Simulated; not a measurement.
Results of a calculation; reference values are marked as such.
S2+, 14 electrons, occupied as [Ne] 3s2 3p1.75 4p0.25 (fractional occupations, a model configuration). Level of theory: Dirac Kohn-Sham, BLYP, spin-unpolarised, spherical densities, point nucleus; open shells are shared between the two j in proportion to 2j + 1 (a radial shooting solver on a logarithmic mesh with Libxc functionals).

Unscreened Slater integrals over Kohn-Sham orbitals (hartree). Large and small components are both included.

\begin{tabular}{lr}
integral & value \\ \hline
F0(4p3/2,4p3/2) & 0.19738 \\
F2(4p3/2,4p3/2) & 0.10434 \\
F0(4p3/2,4p1/2) & 0.19760 \\
G2(4p3/2,4p1/2) & 0.10445 \\
F0(4p3/2,3p3/2) & 0.25268 \\
F2(4p3/2,3p3/2) & 0.065482 \\
G0(4p3/2,3p3/2) & 0.018376 \\
G2(4p3/2,3p3/2) & 0.022368 \\
F0(4p3/2,3p1/2) & 0.25281 \\
G2(4p3/2,3p1/2) & 0.022384 \\
F0(4p1/2,4p1/2) & 0.19783 \\
F0(4p1/2,3p3/2) & 0.25316 \\
G2(4p1/2,3p3/2) & 0.022379 \\
F0(4p1/2,3p1/2) & 0.25328 \\
G0(4p1/2,3p1/2) & 0.018412 \\
F0(3p3/2,3p3/2) & 0.51575 \\
F2(3p3/2,3p3/2) & 0.26183 \\
F0(3p3/2,3p1/2) & 0.51661 \\
G2(3p3/2,3p1/2) & 0.26221 \\
F0(3p1/2,3p1/2) & 0.51748 \\
\end{tabular}

The calculation behind this took 0.08 s of wall time on one thread (processor not recorded).
